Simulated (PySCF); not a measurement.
## [La(OCH3)4]− at several levels of theory

Computed with PySCF 2.14.0 (density fitting, no spin-orbit coupling) at the geometry relaxed with PBE0:

```xyz
21
[La(OCH3)4]− (singlet)
La    0.0000    0.0000   -0.0001
O     1.3005    1.3005    1.2996
C     2.0838    2.0838    2.0836
H     2.7605    2.7605    1.5053
H     1.5049    2.7602    2.7602
H     2.7602    1.5049    2.7602
O    -1.3005   -1.3005    1.2996
C    -2.0838   -2.0838    2.0836
H    -2.7605   -2.7605    1.5053
H    -1.5049   -2.7602    2.7602
H    -2.7602   -1.5049    2.7602
O     1.2997   -1.2997   -1.3005
C     2.0834   -2.0834   -2.0837
H     1.9232   -1.9232   -3.1786
H     3.1783   -1.9229   -1.9230
H     1.9229   -3.1783   -1.9230
O    -1.2997    1.2997   -1.3005
C    -2.0834    2.0834   -2.0837
H    -1.9232    1.9232   -3.1786
H    -3.1783    1.9229   -1.9230
H    -1.9229    3.1783   -1.9230
```

```
level                                                              basis    state  HOMO (eV)  gap (eV)  charge on La1 (e)  population of f-type functions on La1 (polarisation alone where 4f lies in the core)  dipole about the centre of mass (D)  largest force component (eV/Å)
 PBE0      La lcecp-1-SVP with ECP46, O def2-SVP, C def2-SVP, H def2-SVP  singlet      -2.64      6.05               1.22                                                                                  0.10                                 0.01                            0.00
M06-L                                                           the same  singlet      -1.36      4.98               1.38                                                                                  0.09                                 0.01                            0.24
 PBE0  La lcecp-1-TZVP with ECP46, O def2-TZVP, C def2-TZVP, H def2-TZVP  singlet      -2.89      6.10               1.55                                                                                  0.15                                 0.02                            0.38
```

In the lcecp rows the 4f levels are missing from HOMO and gap, and the state counts the valence alone.

Charges are Mulliken's, which hang on the basis. The relaxation used the grid (50, 194), these runs (75, 302) or, all-electron (x2c bases, spin-free X2C Hamiltonian), (99, 590).

What does PBE with La lcecp-1-SVP with ECP46, O def2-SVP, C def2-SVP, H def2-SVP give here?

state singlet, HOMO (eV) -1.15, gap (eV) 3.96, charge on La1 (e) 0.96, population of f-type functions on La1 (polarisation alone where 4f lies in the core) 0.10, dipole about the centre of mass (D) 0.01, largest force component (eV/Å) 0.32. Time: 55 s on 4 threads of AMD EPYC (Zen 3), on a shared host, from an already converged density.

In the first row's basis the gap widens with exact exchange: 4.0 to 5.0 eV for PBE, M06-L (none); 6.1 eV for PBE0 (a fixed share).

No frequency check is given that shows the relaxed geometry to be a minimum.
